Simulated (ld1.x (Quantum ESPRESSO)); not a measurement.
Transferability test, ultrasoft potential for mercury

ld1.x (Quantum ESPRESSO) 7.5 input, shortened:

```
&input
   title='Hg', zed=80., rel=2, dft='PZ', iswitch=3,
   config='[Xe] 4f14 5d10 6s2 6p0', rel_dist='average'
 /
 &inputp
   pseudotype=3, tm=.true., lloc=-1, rcloc=1.30,
   nlcc=.false.
 /
6
5S  1  0   2.00   0.00  1.25  1.50  0.0
6S  2  0   2.00   0.00  1.25  1.50  0.0
5P  2  1   6.00   0.00  1.40  1.55  0.0
6P  3  1   0.00   0.00  1.40  1.55  0.0
5D  3  2  10.00   0.00  1.70  1.80  0.0
5D  3  2   0.00   3.90  1.70  1.80  0.0
 &test
   configts(1)='5s2 5p6 5d10 6s2 6p0'
 /
```

Open shells are filled in proportion to 2j + 1 (rel_dist='average').

Energies are relative to the spin-unpolarised reference configuration 5s2 5p6 5d10 6s2 6p0; without spin polarisation the order of configurations can differ from experiment. Not all tests gave a result: 2 of 7 tests not solved or not reliable. Left out of the table: 5s2 5p6 5d9 6s2 6p1 (solver errors, printed error -5.5 eV); 5s2 5p6 5d10 6s0 6p1 (solver errors, printed error +3.9 eV).

Its overlap operator is not positive definite in a basis up to 400 Ry (lowest eigenvalue p1/2 -0.03, d3/2 -0.43, d5/2 -0.31), so the file is unfit for use: the generalised eigenproblem breaks down once the basis is large enough, and its test numbers describe a broken file.

```csv
valence configuration,charge,ΔE all-electron (eV),error AE − PS (meV)
5s2 5p6 5d10 6s1 6p0,+1,11.059,+2076
5s2 5p6 5d10 6s0 6p0,+2,30.462,+5222
5s2 5p6 5d9 6s0 6p0,+3,66.280,+5242
5s2 5p6 5d9 6s2 6p0,+1,15.758,-1569
5s2 5p6 5d10 6s1.5 6p0,+0.5,4.532,+910
```

Levels in the configuration 5s2 5p6 5d9 6s2 6p0:

```csv
level,all-electron (eV),pseudo (eV)
5s j=1/2,-130.892,-132.728
5p j=1/2,-92.826,-94.632
5p j=3/2,-74.198,-75.943
5d j=3/2,-22.878,-24.452
5d j=5/2,-20.892,-22.439
6s j=1/2,-16.276,-13.889
```

These tests converged, but a pseudo level misses the all-electron one widely, so the file describes the atom poorly there or has found another state: 5s2 5p6 5d10 6s1 6p0: 6s by 2.6 eV; 5s2 5p6 5d10 6s0 6p0: empty 6s by 3.7 eV; 5s2 5p6 5d9 6s0 6p0: empty 6p by 16.2 eV; 5s2 5p6 5d9 6s2 6p0: 6s by 2.4 eV; 5s2 5p6 5d10 6s1.5 6p0: 6s by 2.1 eV.

A Bessel basis up to 400 Ry misses an occupied level by 2.92 Ry, so cutoffs and ghosts were not judged.  The potential misses its own reference levels by up to 1.8 eV, so it is not fit for use.

Timing: the calculation behind this took 5.5 s of wall time on one thread (processor not recorded).
